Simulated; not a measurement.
Species: Fr III. Configuration: [Xe] 4f14 5d10 6s1 6p5 5f1 (not the ground configuration). Calculated with a radial shooting solver on a logarithmic mesh with Libxc functionals: scalar-relativistic Kohn-Sham, BP86, spin-polarised, spherical densities, finite nucleus; open shells are filled with parallel spins first (spin-orbit coupling, left out, can overturn this in heavy ions); Fermi nuclear charge, rms radius 5.6951 fm.

Normalised radial functions P(r) = r R(r), r in bohr:

r         5d down    5f up
0.003195   0.0004   0.0000
0.004365   0.0009   0.0000
0.005916   0.0020   0.0000
0.008082   0.0045   0.0000
0.01104    0.0099   0.0001
0.01508    0.0214   0.0002
0.02061    0.0448   0.0006
0.02815    0.0889   0.0018
0.03846    0.1636   0.0051
0.05213    0.2674   0.0129
0.07121    0.3796   0.0309
0.09729    0.4196   0.0667
0.1329     0.2720   0.1255
0.1816    -0.1055   0.1973
0.2481    -0.5169   0.2444
0.3389    -0.5618   0.2094
0.4593    -0.0543   0.0635
0.6275     0.7116  -0.1721
0.8572     1.1310  -0.4107
1.171      0.9615  -0.5694
1.6        0.5136  -0.6244
2.186      0.1729  -0.5877
2.986      0.0337  -0.4750
4.047      0.0035  -0.3191
5.529      0.0001  -0.1622
7.553      0.0000  -0.0569
10.32      0.0000  -0.0117

5d down: eigenvalue -75.537 eV, 2 radial nodes at r = 0.169, 0.470 bohr, <r> = 1.03 bohr, 90 % of the charge inside 1.51 bohr. 5f up: eigenvalue -8.819 eV, 1 radial node at r = 0.504 bohr, <r> = 2.46 bohr, 90 % of the charge inside 4.15 bohr.

The run behind this needed 0.35 s on one thread (processor not recorded).
